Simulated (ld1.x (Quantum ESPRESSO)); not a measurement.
Pseudopotential generation for actinium (Ac): PAW, LDA (PZ), non-relativistic.

- Element: Ac (Z = 89)
- Generator: ld1.x (Quantum ESPRESSO) 7.5
- Type: PAW
- Functional: LDA (PZ)
- Relativity: non-relativistic
- Frozen core: [Xe] 4f14 5d10
- Valence charge: 11
- Reference configuration: 5f0 6s2 6p6 6d0 7s0 7p0 (charge +3)
- Partial waves: 6s (bound): rcut 2.60, rcutus 3.00 bohr; 7s (bound, empty): rcut 2.60, rcutus 3.00 bohr; 6p (bound): rcut 2.45, rcutus 2.95 bohr; 7p (bound, empty): rcut 2.45, rcutus 2.95 bohr; 6d (bound, empty): rcut 3.25, rcutus 4.10 bohr; 6d channel at -0.15 Ry: rcut 3.25, rcutus 4.10 bohr; 5f (bound, empty): rcut 1.30, rcutus 1.80 bohr; 5f channel at -0.75 Ry: rcut 1.30, rcutus 1.80 bohr
- Local potential: all-electron potential smoothed inside 1.65 bohr (lloc = -2)
- Core correction: Bessel-smoothed model core inside 1.45 bohr
- Augmentation charge: BESSEL, radius 1.25 bohr

(1) Is a potential produced?

## Answers

(1) No. ld1.x (Quantum ESPRESSO) 7.5 stopped with "new_paw_hamiltonian: negative rho": the spherical valence density built from the smooth waves and the augmentation charge turned negative at some radius.

Run time: the calculation behind this lasted 0.1 s of wall time on one thread (processor not recorded).
